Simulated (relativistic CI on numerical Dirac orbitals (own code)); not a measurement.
Radial parameters of Sg⁵¹⁺

These numbers are calculated, not measured: Dirac-Coulomb-Breit CI, orbitals from a KLI potential per configuration, model QED (radiative potential, 1s self-energy scaled to tabulated hydrogen-like ionisation energies), unscaled Slater integrals (own radial code, finite nucleus).

Slater integrals F^k, G^k are unscaled and averaged over j, outside the closed core [Ar] 3d10; ζ comes from projecting the Hamiltonian with its Breit term on Σ l·s of the shell.

- 4s²4p⁶4d¹⁰4f⁹: F^2(4f,4f) = 418320, F^4(4f,4f) = 274050, F^6(4f,4f) = 200870, ζ(4f) = 68484 cm⁻¹; <r>(4f) = 0.2536, <r^2>(4f) = 0.07318 (bohr units).
- 4s²4p⁶4d⁹4f¹⁰: ζ(4d) = 325830, F^2(4f,4f) = 417780, F^4(4f,4f) = 273670, F^6(4f,4f) = 200580, F^2(4d,4f) = 368680, F^4(4d,4f) = 239100, G^1(4d,4f) = 372360, G^3(4d,4f) = 258020, G^5(4d,4f) = 189920, ζ(4f) = 68095 cm⁻¹; <r>(4d) = 0.2725, <r^2>(4d) = 0.08513, <r>(4f) = 0.2539, <r^2>(4f) = 0.07335 (bohr units).
- 4s²4p⁵4d¹⁰4f¹⁰: ζ(4p) = 3.0814e+06, F^2(4f,4f) = 417840, F^4(4f,4f) = 273710, F^6(4f,4f) = 200610, F^2(4p,4f) = 378910, G^2(4p,4f) = 301470, G^4(4p,4f) = 220590, ζ(4f) = 67957 cm⁻¹; <r>(4p) = 0.2655, <r^2>(4p) = 0.0804, <r>(4f) = 0.2539, <r^2>(4f) = 0.07333 (bohr units).

Averages of the first 8 configurations, taken without configuration mixing, which lowers the lowest level and can move excited configurations by several eV; other configurations of the list can lie among them:

```json
{"Configuration": "4s²4p⁶4d¹⁰4f⁹", "Parity": "odd", "States": "2002", "Average energy above the lowest level (eV)": "78.9"}
{"Configuration": "4s²4p⁶4d⁹4f¹⁰", "Parity": "even", "States": "10010", "Average energy above the lowest level (eV)": "560.8"}
{"Configuration": "4s²4p⁵4d¹⁰4f¹⁰", "Parity": "odd", "States": "6006", "Average energy above the lowest level (eV)": "1153.4"}
{"Configuration": "4s²4p⁶4d¹⁰4f⁷5s²", "Parity": "odd", "States": "3432", "Average energy above the lowest level (eV)": "1041.6"}
{"Configuration": "4s4p⁶4d¹⁰4f¹⁰", "Parity": "even", "States": "2002", "Average energy above the lowest level (eV)": "1757.3"}
{"Configuration": "4p⁶4d¹⁰4f¹¹", "Parity": "odd", "States": "364", "Average energy above the lowest level (eV)": "3440.1"}
{"Configuration": "4p⁶4d¹⁰4f¹⁰5s", "Parity": "even", "States": "2002", "Average energy above the lowest level (eV)": "3915.0"}
{"Configuration": "4p⁶4d¹⁰4f⁹5s²", "Parity": "odd", "States": "2002", "Average energy above the lowest level (eV)": "4407.2"}
```

Run time: the calculation behind this took 1.6 s (wall time) on one thread (processor not recorded).
